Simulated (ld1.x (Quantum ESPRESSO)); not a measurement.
# Building the ultrasoft potential for platinum (PW91, scalar-relativistic).

```json
{
 "Element": "platinum (Pt)",
 "Generator": "ld1.x (Quantum ESPRESSO) 7.5",
 "Type": "ultrasoft",
 "Functional": "PW91",
 "Relativity": "scalar-relativistic",
 "Frozen core": "[Kr] 4d10",
 "Valence charge": "32",
 "Reference configuration": "4f13 5s2 5p6 5d10 6s1 6p0",
 "Partial waves": "5s (bound): rcut 1.60, rcutus 1.90 bohr; 6s (bound): rcut 1.60, rcutus 1.90 bohr; 5p (bound): rcut 1.45, rcutus 1.55 bohr; 6p (bound, empty): rcut 1.45, rcutus 1.55 bohr; 5d (bound): rcut 1.85, rcutus 2.40 bohr; 5d channel at 3.9 Ry: rcut 1.85, rcutus 2.40 bohr; 4f (bound): rcut 0.65, rcutus 0.90 bohr; 4f channel at -3 Ry: rcut 0.65, rcutus 0.90 bohr",
 "Local potential": "all-electron potential smoothed inside 1.60 bohr (lloc = -1)",
 "Core correction": "a·sin(br)/r model core, default radius (core density twice the valence density)",
 "Augmentation charge": "PSQ, radius 0.70 bohr"
}
```

(1) Is the overlap operator S = 1 + Σ q|β⟩⟨β| positive definite (Bessel basis up to 400 Ry)?

Results:

(1) No: its lowest eigenvalue is -0.071, in the p channel, so the generalised eigenproblem breaks down once the basis is large enough.

Test run stopped at test 1 of 7 (negative rho).

The ghost test of this file was not conclusive. Its overlap operator is not positive definite in a basis up to 400 Ry (lowest eigenvalue p -0.07), so the file is unfit for use: the generalised eigenproblem breaks down once the basis is large enough, and its test numbers describe a broken file.

Timing: the run behind this took 1.4 s (wall time) on one thread (processor not recorded).
